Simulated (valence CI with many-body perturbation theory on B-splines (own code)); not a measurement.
**E1 line list for Hs77+**

Level of theory: configuration interaction combined with many-body perturbation theory (CI+MBPT): three valence electrons over a frozen Dirac-Fock core [Ar] 3d10, radial functions for each j: 11 s, 11 p, 9 d, 7 f, 5 g, 2 h, 1 i, with the one-electron correlation potential Σ1, the two-electron term Σ2, the three-electron term Σ3, Breit, model QED; selected CI, second order for the rest (own B-spline code, finite nucleus).

The last digits are not significant, and no measured levels were compared; by estimate large intervals hold to a few tenths of a per cent, small ones and those within an open d or f shell to about a per cent.

Lines 151 to 200 of 280 in falling wavelength, among levels below 176.63 Ry, chosen from the strongest by gf and those to the six lowest levels. Wavelengths and rates use the calculated energies. Electric multipoles are in the length gauge, E1 and E2 with the static RPA response of the core. Weak lines are less certain than strong ones. Lines between different terms over intervals too small for the method are left out, as are lines whose strength nearly cancels. The highest levels of a list are the least certain.

Levels are named by their leading jj configuration (3d3/2^4 stands for four electrons in 3d with j = 3/2), which in mixed levels can hold well under half, so a name can repeat and another be missing. Letters in brackets count levels of one name in rising energy.

```
λ vac (Å)                          Upper                       Lower   A (s⁻¹)  log gf  Branch %
    12.71  (4p1/2 4p3/2 4d5/2) J=7/2 [a]  (4s 4p1/2 4d5/2) J=5/2 [a]  1.38e+13    0.43      86.4
    12.70     (4s 4p3/2 4d5/2) J=7/2 [b]          (4s^2 4d5/2) J=5/2  2.02e+13    0.59      92.9
    12.70  (4p1/2 4p3/2 4d5/2) J=5/2 [a]      (4s 4p1/2 4d5/2) J=7/2  2.95e+12   -0.37      20.5
    12.68  (4p1/2 4p3/2 4d3/2) J=3/2 [b]  (4s 4p1/2 4d3/2) J=3/2 [b]  3.79e+12   -0.44       9.4
    12.66  (4p1/2 4p3/2 4d3/2) J=5/2 [b]  (4s 4p1/2 4d3/2) J=3/2 [b]  1.59e+13    0.36      42.2
    12.66  (4p1/2 4p3/2 4d5/2) J=5/2 [b]      (4s 4p1/2 4d5/2) J=3/2  5.41e+12   -0.11      31.3
    12.65     (4s 4p3/2 4d3/2) J=3/2 [b]          (4s^2 4d3/2) J=3/2  1.54e+13    0.17      35.5
    12.64          (4p1/2 4p3/2^2) J=1/2      (4s 4p1/2 4p3/2) J=1/2  5.72e+12   -0.56      22.7
    12.62  (4p1/2 4p3/2 4d5/2) J=7/2 [b]  (4s 4p1/2 4d5/2) J=5/2 [b]  4.34e+12   -0.08      32.7
    12.62  (4p1/2 4p3/2 4d3/2) J=3/2 [b]      (4s 4p1/2 4d3/2) J=1/2  5.45e+12   -0.28      13.5
    12.62      (4p1/2 4p3/2 4d3/2) J=7/2      (4s 4p1/2 4d3/2) J=5/2  1.64e+13    0.49      98.2
    12.60          (4p1/2 4p3/2^2) J=1/2  (4s 4p1/2 4p3/2) J=3/2 [b]  1.82e+13   -0.06      72.3
    12.59          (4p1/2^2 4f7/2) J=7/2      (4s 4p1/2 4p3/2) J=5/2  1.33e+08   -4.60       0.0
    12.59          (4p1/2^2 4p3/2) J=3/2          (4s 4p1/2^2) J=1/2  8.97e+12   -0.07      96.9
    12.58  (4p1/2 4p3/2 4d3/2) J=1/2 [b]      (4s 4p1/2 4d3/2) J=1/2  9.40e+12   -0.35      26.7
    12.58     (4s 4p1/2 4p3/2) J=3/2 [b]          (4s^2 4p1/2) J=1/2  1.33e+13    0.10      99.4
    12.57  (4p1/2 4p3/2 4d3/2) J=5/2 [a]  (4s 4p1/2 4d3/2) J=3/2 [a]  6.49e+12   -0.03      52.4
    12.57     (4s 4p3/2 4d3/2) J=5/2 [b]          (4s^2 4d3/2) J=3/2  3.21e+13    0.66      65.2
    12.57          (4p1/2 4p3/2^2) J=3/2      (4s 4p1/2 4p3/2) J=5/2  2.09e+12   -0.70       6.7
    12.57      (4p1/2 4p3/2 4d5/2) J=1/2      (4s 4p1/2 4d5/2) J=3/2  9.81e+12   -0.33      79.7
    12.56  (4p1/2 4p3/2 4d5/2) J=3/2 [a]  (4s 4p1/2 4d5/2) J=5/2 [a]  4.35e+12   -0.39      28.6
    12.55             (4s 4p3/2^2) J=1/2          (4s^2 4p3/2) J=3/2  1.67e+13   -0.10      99.8
    12.54  (4p1/2 4p3/2 4d5/2) J=3/2 [b]  (4s 4p1/2 4d5/2) J=5/2 [b]  1.13e+13    0.03      72.1
    12.54         (4s 4p1/2 4p3/2) J=1/2          (4s^2 4p1/2) J=1/2  2.33e+13    0.04      99.6
    12.54  (4p1/2 4p3/2 4d5/2) J=5/2 [a]  (4s 4p1/2 4d5/2) J=5/2 [a]  1.18e+12   -0.78       8.2
    12.54          (4p1/2 4p3/2^2) J=5/2      (4s 4p1/2 4p3/2) J=5/2  9.49e+12    0.13      45.0
    12.53     (4s 4p3/2 4d3/2) J=1/2 [b]          (4s^2 4d3/2) J=3/2  2.57e+13    0.08      51.1
    12.52  (4p1/2 4p3/2 4d3/2) J=3/2 [a]  (4s 4p1/2 4d3/2) J=3/2 [a]  1.11e+13    0.02      65.1
    12.52     (4s 4p3/2 4d5/2) J=3/2 [b]          (4s^2 4d5/2) J=5/2  2.06e+13    0.29      90.9
    12.51  (4p1/2 4p3/2 4d3/2) J=1/2 [a]  (4s 4p1/2 4d3/2) J=3/2 [a]  1.67e+13   -0.11      96.7
    12.51  (4p1/2 4p3/2 4d5/2) J=5/2 [b]      (4s 4p1/2 4d5/2) J=7/2  5.64e+11   -1.10       3.3
    12.50  (4p1/2 4p3/2 4d5/2) J=7/2 [b]      (4s 4p1/2 4d5/2) J=7/2  5.72e+12    0.03      43.0
    12.48             (4s 4p3/2^2) J=3/2          (4s^2 4p3/2) J=3/2  3.44e+13    0.51      99.9
    12.45     (4s 4p3/2 4d5/2) J=5/2 [b]          (4s^2 4d5/2) J=5/2  1.93e+13    0.43      84.3
    12.37          (4p1/2 4p3/2^2) J=3/2  (4s 4p1/2 4p3/2) J=3/2 [a]  1.51e+13    0.14      48.7
    12.35  (4p1/2 4p3/2 4d5/2) J=5/2 [b]  (4s 4p1/2 4d5/2) J=5/2 [a]  7.89e+12    0.03      45.7
    12.34          (4p1/2 4p3/2^2) J=5/2  (4s 4p1/2 4p3/2) J=3/2 [a]  7.00e+10   -2.02       0.3
    12.32  (4p1/2 4p3/2 4d3/2) J=5/2 [b]      (4s 4p1/2 4d3/2) J=5/2  1.11e+12   -0.82       2.9
    12.26  (4p1/2 4p3/2 4d5/2) J=3/2 [b]  (4s 4p1/2 4d5/2) J=5/2 [a]  1.66e+12   -0.83      10.6
    12.18          (4p1/2 4p3/2^2) J=1/2  (4s 4p1/2 4p3/2) J=3/2 [a]  1.12e+12   -1.30       4.5
    12.14  (4p1/2 4p3/2 4d3/2) J=5/2 [b]  (4s 4p1/2 4d3/2) J=3/2 [a]  1.85e+12   -0.61       4.9
    12.04     (4s 4p1/2 4d3/2) J=3/2 [a]          (4s 4p1/2^2) J=1/2  8.80e+11   -1.12      90.1
    11.98  (4p1/2 4p3/2 4d3/2) J=3/2 [a]       (4p1/2^2 4p3/2) J=3/2  1.73e+12   -0.83      10.2
    11.97     (4s 4p3/2 4d3/2) J=3/2 [a]  (4s 4p1/2 4p3/2) J=3/2 [b]  7.29e+10   -2.20       0.3
    11.97     (4s 4p3/2 4d3/2) J=1/2 [a]  (4s 4p1/2 4p3/2) J=3/2 [b]  1.05e+12   -1.35       5.2
    11.96     (4s 4p3/2 4d3/2) J=5/2 [a]  (4s 4p1/2 4p3/2) J=3/2 [b]  8.12e+11   -0.98       3.0
    11.92             (4s 4d3/2^2) J=3/2  (4s 4p1/2 4d3/2) J=3/2 [b]  1.14e+12   -1.01       2.6
    11.87             (4s 4d3/2^2) J=3/2      (4s 4p1/2 4d3/2) J=1/2  1.99e+13    0.22      45.0
    11.79             (4s 4d3/2^2) J=5/2  (4s 4p1/2 4d3/2) J=3/2 [b]  2.81e+13    0.55      55.5
    11.76     (4s 4p3/2 4d3/2) J=3/2 [a]      (4s 4p1/2 4p3/2) J=5/2  3.51e+12   -0.54      15.5
```

Timing: the calculation behind this took 1.9 min on one thread of Arm Neoverse V1. The host was shared with other jobs.
